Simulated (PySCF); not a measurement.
From one molecule to another.

First species: CH9ClSi3.
InChI=1S/CH9ClSi3/c1-3-5-4-2/h3-5H2,1H3

Second species: CH₉ClSi₃.
Numbering: `[SiH3:1][CH:2]([SiH3:3])[SiH2:4][Cl:5]` (hydrogens: H6, H7, H8 on Si1; H9 on C2; H10, H11, H12 on Si3; H13, H14 on Si4)

Levels: B3LYP/def2-SVPD for dipole moment, HOMO energy, LUMO energy, HOMO–LUMO gap, static isotropic polarisability and electronic spatial extent ⟨r²⟩ about the centre of nuclear charge; TDDFT B3LYP/def2-SVPD for lowest singlet excitation; TDA B3LYP/def2-SVPD for lowest triplet excitation (Tamm–Dancoff); ΔSCF B3LYP/def2-SVPD for vertical ionisation energy; PBE0-D3(BJ)/def2-SVP for rotational constant A and rotational constant C. Geometries: PBE0-D3(BJ)/def2-SVP. All species are isolated and taken at one optimised geometry, non-relativistic unless stated; the electronic structure was computed with PySCF and density fitting.

Dipoles, sizes and rotational constants follow the conformer. The torsions of the flexible species, by atom-mapped SMILES:
- `[CH3:1][SiH2:2][SiH2:3][SiH2:4][Cl:5]`: C1–Si2–Si3–Si4 41°, Si2–Si3–Si4–Cl5 44°
- `[SiH3:1][CH:2]([SiH3:3])[SiH2:4][Cl:5]`: Si1–C2–Si4–Cl5 38°

Values for the first species:

* Dipole moment: 1.51 D
* HOMO energy: -7.65 eV
* LUMO energy: -0.88 eV
* HOMO–LUMO gap: 6.77 eV
* Lowest singlet excitation: 5.85 eV
* Lowest triplet excitation (Tamm–Dancoff): 5.31 eV
* Static isotropic polarisability: 115.2 au
* Vertical ionisation energy: 9.55 eV
* Electronic spatial extent ⟨r²⟩ about the centre of nuclear charge: 1345 bohr²
* Rotational constant A: 2.240 GHz
* Rotational constant C: 0.927 GHz

Question: Estimate the same properties for the second species, and the change in each.

Answer: 
```csv
property,first,second,second less first
dipole moment,1.51 D,1.57 D,+0.06 D
HOMO energy,-7.65 eV,-8.51 eV,-0.86 eV
LUMO energy,-0.88 eV,-0.44 eV,+0.44 eV
HOMO–LUMO gap,6.77 eV,8.07 eV,+1.30 eV
lowest singlet excitation,5.85 eV,7.07 eV,+1.22 eV
lowest triplet excitation (Tamm–Dancoff),5.31 eV,6.76 eV,+1.45 eV
static isotropic polarisability,115.2 au,107.7 au,-7.5 au
vertical ionisation energy,9.55 eV,10.39 eV,+0.84 eV
electronic spatial extent ⟨r²⟩ about the centre of nuclear charge,1345 bohr²,1353 bohr²,+8 bohr²
rotational constant A,2.240 GHz,2.777 GHz,+0.537 GHz
rotational constant C,0.927 GHz,0.846 GHz,-0.081 GHz
```

On the first: The vertical singlet–triplet gap S1 − T1 is 0.54 eV (TDDFT singlet less Tamm–Dancoff triplet; S1: HOMO→LUMO, weight 0.92; T1: HOMO→LUMO, weight 0.93). S1 lies 0.92 eV below the HOMO–LUMO gap; its leading configuration is HOMO→LUMO, weight 0.92.

On the second: The 10 singlets span 7.07 to 8.08 eV, and their oscillator strengths add up to 0.18. In atomic units the dipole is 0.62 e·bohr (1 au = 2.5417 D).

Wall times with 14 atoms in the input: PBE0-D3(BJ)/def2-SVP geometry optimisation (2 runs), 67 s to 3.2 min each; TDDFT B3LYP/def2-SVPD (2 runs), 2.3 to 3.1 min each. They ran on one thread of Arm Neoverse V1 or Arm Neoverse V2. This isn't a like-for-like benchmark. The hosts were shared, so the times are rough.
